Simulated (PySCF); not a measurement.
CH₄ClFOSi₂, SMILES O=C([SiH3])[Si@@H](F)Cl.

Geometry optimised at TPSSh-D3(BJ)/def2-SVP. The structure was generated by enumeration; whether it is a known compound was not checked. Other conformers were not sampled.

Two levels are set side by side: PBE/def2-TZVP (PySCF) and M06-2X/def2-TZVP (PySCF). Same geometry, gas phase. Differences are taken from unrounded values.

```tsv
quantity	M06-2X	PBE	PBE minus M06-2X
orbital gap (eV)	6.81	2.01	-4.81
highest occupied level (eV)	-8.32	-5.67	2.65
lowest empty level (eV)	-1.50	-3.66	-2.16
dipole moment (D)	0.82	0.68	-0.15
mean polarisability (bohr³)	75.7	81.8	6.0
```

PBE's occupied levels lie high since its potential decays too fast outside the molecule; exact exchange lowers them and widens the gap. PBE's more diffuse valence density responds more strongly to a field. Differences between two approximate levels are no errors against the true value.

Rough cost on one machine, each run with all the roots and properties that it gave: M06-2X against PBE about 3 times.
